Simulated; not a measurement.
Nudged elastic band run: AlB16N16

The input (input.yaml):

```yaml
crystal:
  lattice:
    - [10.04, 0.0, 0.0]
    - [-5.02, 8.694895, 0.0]
    - [0.0, 0.0, 12.0]
  atoms:
    - { symbol: B, position: [-0.00220425, 0.00072506, 0.08055847] }
    - { symbol: "N", position: [0.16424093, 0.08356089, 0.07896908] }
    - { symbol: B, position: [-0.00225126, 0.25045423, 0.07844416] }
    - { symbol: "N", position: [0.16417553, 0.33355036, 0.07708175] }
    - { symbol: B, position: [-0.00247975, 0.50024777, 0.0802467] }
    - { symbol: "N", position: [0.16407589, 0.58361587, 0.08006142] }
    - { symbol: B, position: [-0.00240554, 0.75017008, 0.08129818] }
    - { symbol: "N", position: [0.16402695, 0.8335527, 0.08075261] }
    - { symbol: B, position: [0.24744552, 0.00023094, 0.07987949] }
    - { symbol: "N", position: [0.41413882, 0.0835828, 0.07979022] }
    - { symbol: B, position: [0.24746253, 0.25028332, 0.07795633] }
    - { symbol: "N", position: [0.4141782, 0.3334861, 0.07856189] }
    - { symbol: B, position: [0.24725813, 0.49996657, 0.07827751] }
    - { symbol: "N", position: [0.41358532, 0.5828247, 0.07898619] }
    - { symbol: B, position: [0.2471548, 0.75008952, 0.08153408] }
    - { symbol: "N", position: [0.41388715, 0.8336654, 0.0839414] }
    - { symbol: B, position: [0.49738937, 0.00044911, 0.08235352] }
    - { symbol: "N", position: [0.66411303, 0.08398034, 0.08321781] }
    - { symbol: B, position: [0.49753656, 0.25030032, 0.07944322] }
    - { symbol: "N", position: [0.66420798, 0.33375646, 0.08004356] }
    - { symbol: B, position: [0.49705571, 0.49993842, 0.07995244] }
    - { symbol: "N", position: [0.66411799, 0.58366328, 0.08199576] }
    - { symbol: B, position: [0.49580575, 0.74871339, 0.08749414] }
    - { symbol: "N", position: [0.66412968, 0.8336099, 0.09100313] }
    - { symbol: B, position: [0.74888906, 0.00194362, 0.08785799] }
    - { symbol: "N", position: [0.91491077, 0.0841565, 0.07972246] }
    - { symbol: B, position: [0.74766865, 0.25063231, 0.08091436] }
    - { symbol: "N", position: [0.91417637, 0.33372454, 0.0799418] }
    - { symbol: B, position: [0.74758449, 0.50016945, 0.08082091] }
    - { symbol: "N", position: [0.91412084, 0.58365881, 0.080967] }
    - { symbol: B, position: [0.74804594, 0.74963016, 0.08449766] }
    - { symbol: "N", position: [0.91407734, 0.83362812, 0.08269619] }
    - { symbol: Al, position: [0.64131961, 0.85463617, 0.30490417], spin: 0.18 }
magnetization:
  spin_polarized: true
basis:
  ecutwfc: 420.0
kpoints:
  mp_grid: { grid: [1, 1, 1] }
hamiltonian:
  xc: pbe
scf:
  occupations: { method: gaussian, width: 0.02 }
  lower_state_search: "off"
neb:
  images: 5
  f_tol: 0.03
  initial_path: linear
  max_iterations: 23
  final_atoms:
    - { symbol: B, position: [-0.00195406, -0.00036984, 0.08449766] }
    - { symbol: "N", position: [0.16407734, 0.08362812, 0.08269619] }
    - { symbol: B, position: [-0.00111094, 0.25194362, 0.08785799] }
    - { symbol: "N", position: [0.16491077, 0.3341565, 0.07972246] }
    - { symbol: B, position: [-0.00233135, 0.50063231, 0.08091436] }
    - { symbol: "N", position: [0.16417637, 0.58372454, 0.0799418] }
    - { symbol: B, position: [-0.00241551, 0.75016945, 0.08082091] }
    - { symbol: "N", position: [0.16412084, 0.83365881, 0.080967] }
    - { symbol: B, position: [0.24759446, 0.00017008, 0.08129818] }
    - { symbol: "N", position: [0.41402695, 0.0835527, 0.08075261] }
    - { symbol: B, position: [0.24779575, 0.25072506, 0.08055847] }
    - { symbol: "N", position: [0.41424093, 0.33356089, 0.07896908] }
    - { symbol: B, position: [0.24774874, 0.50045423, 0.07844416] }
    - { symbol: "N", position: [0.41417553, 0.58355036, 0.07708175] }
    - { symbol: B, position: [0.24752025, 0.75024777, 0.0802467] }
    - { symbol: "N", position: [0.41407589, 0.83361587, 0.08006142] }
    - { symbol: B, position: [0.4971548, 8.952e-05, 0.08153408] }
    - { symbol: "N", position: [0.66388715, 0.0836654, 0.0839414] }
    - { symbol: B, position: [0.49744552, 0.25023094, 0.07987949] }
    - { symbol: "N", position: [0.66413882, 0.3335828, 0.07979022] }
    - { symbol: B, position: [0.49746253, 0.50028332, 0.07795633] }
    - { symbol: "N", position: [0.6641782, 0.5834861, 0.07856189] }
    - { symbol: B, position: [0.49725813, 0.74996657, 0.07827751] }
    - { symbol: "N", position: [0.66358532, 0.8328247, 0.07898619] }
    - { symbol: B, position: [0.74580575, -0.00128661, 0.08749414] }
    - { symbol: "N", position: [0.91412968, 0.0836099, 0.09100313] }
    - { symbol: B, position: [0.74738937, 0.25044911, 0.08235352] }
    - { symbol: "N", position: [0.91411303, 0.33398034, 0.08321781] }
    - { symbol: B, position: [0.74753656, 0.50030032, 0.07944322] }
    - { symbol: "N", position: [0.91420798, 0.58375646, 0.08004356] }
    - { symbol: B, position: [0.74705571, 0.74993842, 0.07995244] }
    - { symbol: "N", position: [0.91411799, 0.83366328, 0.08199576] }
    - { symbol: Al, position: [0.89131961, 1.10463617, 0.30490417] }
  order_check: false
```

Run as:

```bash
$ dft run input.yaml --threads 2 --pin off --max-ram 5120MiB --backend cpu --events-out ev --progress --plain --runs-dir out
```

Output, in part (warnings, iteration lines):

```
NEB end point (image 0): max|allowed force component| = 1.654e-2 eV/Å (the criterion of neb.relax_end_points is 1.000e-2)
NEB end point (image 6): max|allowed force component| = 1.654e-2 eV/Å (the criterion of neb.relax_end_points is 1.000e-2)
NEB iter   1: max|band force component| = 4.441e-1 eV/Å  barrier→ = 0.1708 eV  barrier← = 0.1708 eV  CI = image 3  Δτ_max = 0.2000 Å  (125 SCF iters)
NEB iter   2: max|band force component| = 3.894e-1 eV/Å  barrier→ = 0.0886 eV  barrier← = 0.0886 eV  CI = image 3  Δτ_max = 0.2000 Å  (68 SCF iters)
NEB iter   3: max|band force component| = 1.843e-1 eV/Å  barrier→ = 0.0456 eV  barrier← = 0.0456 eV  CI = image 3  Δτ_max = 0.2000 Å  (67 SCF iters)
NEB iter   4: max|band force component| = 1.501e-1 eV/Å  barrier→ = 0.0391 eV  barrier← = 0.0391 eV  CI = image 3  Δτ_max = 0.0717 Å  (64 SCF iters)
NEB iter   5: max|band force component| = 7.739e-2 eV/Å  barrier→ = 0.0380 eV  barrier← = 0.0380 eV  CI = image 3  Δτ_max = 0.1092 Å  (56 SCF iters)
NEB iter   6: max|band force component| = 3.684e-2 eV/Å  barrier→ = 0.0378 eV  barrier← = 0.0378 eV  CI = image 3  Δτ_max = 0.0375 Å  (56 SCF iters)
NEB iter   7: max|band force component| = 2.021e-2 eV/Å  barrier→ = 0.0376 eV  barrier← = 0.0376 eV  CI = image 3  Δτ_max = 0.0000 Å  (48 SCF iters)
```

It converged. The order of the stationary point at the top wasn't checked. Limits of this set-up: coarse k mesh, slab without dipole correction.

Final band:

| image | path coordinate (Å) | energy (eV) |
| --- | --- | --- |
| 0 | 0.00 | 0.000 |
| 1 | 0.55 | 0.003 |
| 2 | 1.10 | 0.017 |
| 3 | 1.65 | 0.038 |
| 4 | 2.20 | 0.017 |
| 5 | 2.74 | 0.003 |
| 6 | 3.29 | 0.000 |

Time of the run: 12 min on 2 threads of Arm Neoverse V1, with other jobs on the host, peak memory 2.2 GiB.
